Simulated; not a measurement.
Neutral copernicium, configuration [Rn] 5f14 6d10 7s2 (a chosen configuration; the ground configuration is not known). Calculated with a radial shooting solver on a logarithmic mesh with Libxc functionals: Dirac Kohn-Sham, PBEsol, spin-unpolarised, spherical densities, finite nucleus; Fermi nuclear charge, rms radius 6.07 fm (estimated from 0.836 A^(1/3) + 0.57 fm).

Radial electron density D(r) = 4 pi r^2 rho(r):

| r (bohr) | D(r) (e/bohr) |
|---|---|
| 0.002112 | 140.0 |
| 0.002478 | 155.7 |
| 0.002885 | 169.8 |
| 0.003386 | 183.2 |
| 0.003941 | 193.5 |
| 0.004588 | 200.7 |
| 0.005385 | 204.1 |
| 0.006268 | 203.0 |
| 0.007356 | 197.5 |
| 0.008564 | 189.3 |
| 0.01005 | 179.6 |
| 0.0117 | 172.4 |
| 0.01362 | 169.7 |
| 0.01598 | 174.4 |
| 0.01861 | 186.0 |
| 0.02184 | 203.1 |
| 0.02542 | 218.4 |
| 0.02983 | 226.8 |
| 0.03473 | 223.1 |
| 0.04043 | 209.6 |
| 0.04744 | 193.8 |
| 0.05523 | 188.4 |
| 0.06481 | 199.5 |
| 0.07546 | 219.2 |
| 0.08855 | 231.0 |
| 0.1031 | 219.7 |
| 0.12 | 190.6 |
| 0.1408 | 164.2 |
| 0.1639 | 162.1 |
| 0.1924 | 176.5 |
| 0.224 | 178.5 |
| 0.2628 | 150.7 |
| 0.306 | 109.8 |
| 0.3562 | 81.03 |
| 0.418 | 73.57 |
| 0.4866 | 75.11 |
| 0.5711 | 69.81 |
| 0.6648 | 56.71 |
| 0.7802 | 41.72 |
| 0.9083 | 30.92 |
| 1.057 | 23.49 |
| 1.241 | 17.71 |
| 1.445 | 13.28 |
| 1.695 | 9.461 |
| 1.973 | 6.550 |
| 2.316 | 4.159 |
| 2.696 | 2.477 |
| 3.139 | 1.323 |
| 3.683 | 0.5927 |
| 4.288 | 0.2373 |
| 5.032 | 0.07578 |
| 5.858 | 0.02104 |
| 6.874 | 0.004265 |
| 8.003 | 0.0007154 |

D(r) has 5 maxima, at r = 0.00556, 0.0308, 0.0893, 0.210, 0.487 bohr, and minima at 0.0134, 0.0539, 0.154, 0.415 bohr, inside which lie 2.25, 10.52, 30.33, 63.64 electrons.

Cost: the calculation behind this took 0.22 s of wall time on one thread (processor not recorded).
